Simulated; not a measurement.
Ideal-gas functions of `O[BH][SnH2][F]` at 500 K and 1 bar, from a frequency run at PBE0-D4/def2-TZVP.

Molar mass 168.55 g/mol, point group Cs (symmetry number 1), electronic degeneracy 1, moments of inertia 74.818, 175.37, 242.417 u Å². Harmonic wavenumbers (cm⁻¹, unscaled): 149, 158, 286, 327, 497, 516, 544, 625, 715, 717, 930, 1004, 1237, 1372, 1940, 1942, 2642, 3624.

Use S(trans) = R[1.5 ln M + 2.5 ln T − 1.1517]; rotational temperatures θ = 24.2544 K / I; S(rot) = R[ln(√π/σ · √(T³/θAθBθC)) + 1.5]; for each mode x = 1.438777 ν̃/T, S = R[x/(eˣ − 1) − ln(1 − e⁻ˣ)] and H = RT x/(eˣ − 1); 1 cm⁻¹ = 0.0119627 kJ/mol; R = 8.31446 J/(mol·K).

Problem. By hand: the entropy, in J/(mol·K).

Solution. Translation 183.5. Rotation: θ = 0.3242, 0.1383, 0.1001 K, giving 117.2. Vibration, mode by mode: 15.42, 14.94, 10.17, 9.12, 6.01, 5.75, 5.39, 4.47, 3.64, 3.63, 2.24, 1.89, 1.11, 0.81, 0.21, 0.21, 0.04, 0.00, in all 85.0. Electronic 0.0. Sum 385.7 J/(mol·K).

Problem. By hand: H − E and G − E in kJ/mol, counted from the electronic energy.

Solution. Zero-point energy ½ × 19225 × 0.0119627 = 115.0; thermal vibration 23.7; translation, rotation and pV give 4 RT = 16.6. H − E = 155.3 kJ/mol, and G − E = 155.3 − 500 × 385.7/1000 = -37.5 kJ/mol.

Vibration gives 22 % of the entropy, 15.4 J/(mol·K) of it from the mode under 150 cm⁻¹: soft modes count most, and the harmonic formula is weakest for them. The sum counts one conformer and one mirror image; others add a mixing term.

Wall-clock times of runs on this molecule (8 atoms): PBE0-D4/def2-TZVP relaxation, 36 s; PBE0-D4/def2-TZVP vibrational analysis, 1.9 min. They ran on 2 threads of AMD EPYC 7B13. The hosts were shared with other jobs. The program was a development build.
